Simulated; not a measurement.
Reactions of CH$_{3}$BrCd, SMILES `[CH3][Cd][Br]`.

Program: an electronic-structure code. Geometries: PBE0-D4/def2-TZVP. ΔE: electronic, gas phase. CCSD(T)/CBS adds triple-zeta CCSD(T) − MP2 to the extrapolated MP2 energy (def2 sets, frozen cores). This one scheme is used for every species. Double bonds are as drawn, so ΔE can hold a change between cis and trans. Functionals use def2-TZVPP. Elements past krypton have def2 core potentials. For Br, Cd, Ga, Ge, Sn, Ti outer-core shells are correlated without core-valence functions, which leaves a few kJ/mol of doubt a bond. Scalar relativity is left out up to krypton. Each species was taken in one conformer, which may not be the lowest.

```tsv
reaction	CCSD/CBS(def2) (eV)	PBE0-D4 (eV)	HF/CBS(def2) (eV)
`[CH3][Cd][Br]` + `[SiH3]O/C=C\S` → `[SiH3][O][Cd][Br]` + `C/C=C/S`	-0.69	-0.52	-0.85
`[CH3][Cd][Br]` + `[NH2][Ga]([Cl])[Br]` → `[CH3][Cd][NH2]` + `[Cl][Ga]([Br])[Br]`	1.02	0.92	1.22
`[CH3][Cd][Br]` + `C[SiH2][GeH2][OH]` → `[OH][Cd][Br]` + `C[SiH2][GeH2][CH3]`	0.17	0.24	0.23
`[CH3][Cd][Br]` + `C[CH](C)[Sn][OH]` → `[CH3][Cd][CH](C)C` + `[OH][Sn][Br]`	0.18	0.11	0.34
`[CH3][Cd][Br]` + `O[Si@H](F)N[Si@H](O)Cl` → `[Cl][Cd][Br]` + `C[Si@H](O)N[Si@@H](O)F`	-0.26	-0.18	-0.52
`[CH3][Cd][Br]` + `FC[SiH2]O[SiH3]` → `[F][Cd][Br]` + `CC[SiH2]O[SiH3]`	-1.12	-1.00	-1.19
`[CH3][Cd][Br]` + `CCCBr` → `C[CH2][Cd][CH3]` + `BrCBr`	2.55	2.45	2.94
`[CH3][Cd][Br]` + `F[Si]Br` → `[Br][Cd][Br]` + `C[Si]F`	-0.15	-0.02	-0.46
`[CH3][Cd][Br]` + `[F][GeH]([SH])[Cl]` → `[CH3][Cd][SH]` + `[F][GeH]([Cl])[Br]`	0.38	0.35	0.47
`[CH3][Cd][Br]` + `[OH][Ti]([F])([F])[F]` → `[CH3][Cd][F]` + `[OH][Ti]([F])([F])[Br]`	1.27	1.25	1.49
```

Q: Give the CCSD(T)/CBS values in the same order. (An estimate is asked.)

A: Computed: -0.66, 0.97, 0.18, 0.14, -0.21, -1.09, 2.47, -0.08, 0.36, 1.19 eV.

Largest T1 diagnostic: 0.023, for `[OH][Ti]([F])([F])[F]`.

Wall-clock times of runs on species here (3 to 15 atoms): PBE0-D4/def2-TZVPP single point (31 runs), 0.9 to 11 s each on 2 to 8 threads, plus one NVIDIA H100 GPU for 5 of the runs; PBE0-D4/def2-TZVP vibrational analysis (24 runs), 11 s to 5.6 min each on 2 to 8 threads, plus one NVIDIA H100 GPU for 2 of the runs. They ran on various AMD EPYC, Arm Neoverse and Intel Xeon processors (where recorded). Some hosts and some GPUs were shared, and the program was a development build.
